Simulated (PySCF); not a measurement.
**¹⁹F chemical shifts**

PySCF 2.14 calculation with geometry: GFN2-xTB and σ from GIAO-PBE0/pcSseg-1; no relativistic terms, one conformer, gas phase, averaged over atoms made equivalent by symmetry, fast rotation or ring inversion.

Shieldings were converted by a linear fit to measured shifts: ¹⁹F (scatter 6.0 ppm rms, 7.0 ppm with the 5 outliers that the fit left out vs CFCl3, solution or neat liquid, with a term for F on sp3 carbon). A few per cent of atoms miss by over 2 rms, more outside the fitted compound classes.

Task: Give the ¹⁹F shifts of `FC(F)(F)SC1=CC1`, `O=C(O)/C=C/F`, `O=C1C[C@@H](F)O1`.

Result: 
```json
{"compound": "FC(F)(F)SC1=CC1", "environment": "fluorine of an SCF3 group (×3)", "δ (ppm)": "-39.5"}
{"compound": "O=C(O)/C=C/F", "environment": "vinylic fluorine", "δ (ppm)": "-97.9"}
{"compound": "O=C1C[C@@H](F)O1", "environment": "fluorine on an sp3 carbon", "δ (ppm)": "-130.2"}
```

Task: Order these by ¹⁹F shift, lowest first.
A. O=C1CO[C@@]1(F)CCl
B. CC(=C=S)C(F)(F)F
C. FC(F)(F)SC1=CC1
D. O=C1C[C@@H](F)O1

Result: D (-130.2 ppm, fluorine on an sp3 carbon), A (-94.6 ppm, fluorine on an sp3 carbon), B (-61.9 ppm, fluorine of a CF3 group), C (-39.5 ppm, fluorine of an SCF3 group).

Timing: 7 timed runs behind this (PBE0/pcSseg-1 NMR shielding; inputs of 9 to 12 atoms) took 5.5 to 24 s of wall time each (median 16 s), on one thread of various AMD EPYC, Arm Neoverse and Intel Xeon processors (where recorded). Some hosts were shared with other jobs.
